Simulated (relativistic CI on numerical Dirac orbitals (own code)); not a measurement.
One change at a time: Cf²³⁺

Base calculation: Dirac-Coulomb-Breit CI, orbitals from a KLI potential per configuration, model QED (radiative potential, 1s self-energy scaled to tabulated hydrogen-like ionisation energies), unscaled Slater integrals.

Configuration list (outside the closed core [Kr] 4d10 4f14): 5s²5p⁶5d⁷, 5s²5p⁶5d⁶5f, 5s²5p⁵5d⁸, 5s²5p⁶5d⁶6s, 5s²5p⁴5d⁹, 5s²5p⁶5d⁶5g, 5s5p⁶5d⁸, 5s²5p⁶5d⁶6p, 5s²5p⁶5d⁵6s², 5s²5p⁶5d⁵5f6s, 5s²5p⁶5d⁶6d, 5p⁶5d⁹, 5s²5p⁶5d⁵6p², 5s²5p⁶5d⁶7s, 5s5p⁵5d⁹, 5s5p⁶5d⁶6s². Levels of other configurations are missing.

Variants: (1) valence Slater integrals scaled by 0.9; (2) non-relativistic limit; (3) only the first configuration. Shifts of the energy above 5s²5p⁶5d⁷ ⁴F9/2, in cm⁻¹, for the lowest level and the first level of each name with at least 55 % of one term (blank where a level changes its place among those of its configuration and J or its character, or is not in the variant):

```csv
Level,Base,Δ(1),Δ(2),Δ(3)
5s²5p⁶5d⁷ ⁴F9/2,0,0,0,0
5s²5p⁶5d⁷ ⁴F7/2,114713,+730,-114713,-315
5s²5p⁶5d⁷ ⁴P5/2,136188,-1044,-111808,+2252
5s²5p⁶5d⁷ ²H11/2,149863,-2923,-108132,-309
5s²5p⁶5d⁷ ²F5/2,166546,-4371,,+4717
5s²5p⁶5d⁷ ²D3/2,200484,-7057,,+7764
5s²5p⁶5d⁷ ⁴F5/2,245506,-275,,+1025
5s²5p⁵5d⁸ ⁴G°11/2,1062785,+7870,-164439,
```

At this charge energies of transitions that change n are usually good to better than 1 %, and those within a shell (Δn = 0) to a few per cent. Terms inside the open d or f shell come out 10 to 20 % too wide with unscaled integrals.

Ionisation energy from the two ground configurations alone: base 630.297 eV. The NIST ASD value (theoretical) is 630 eV.

LS names give the leading component of a level, which can be under half, so a name can repeat, a term be missing and a line seem to break the LS rules.

Run times: 4 timed runs behind this needed 0.11 to 2.7 s of wall time each, on one thread (processor not recorded).
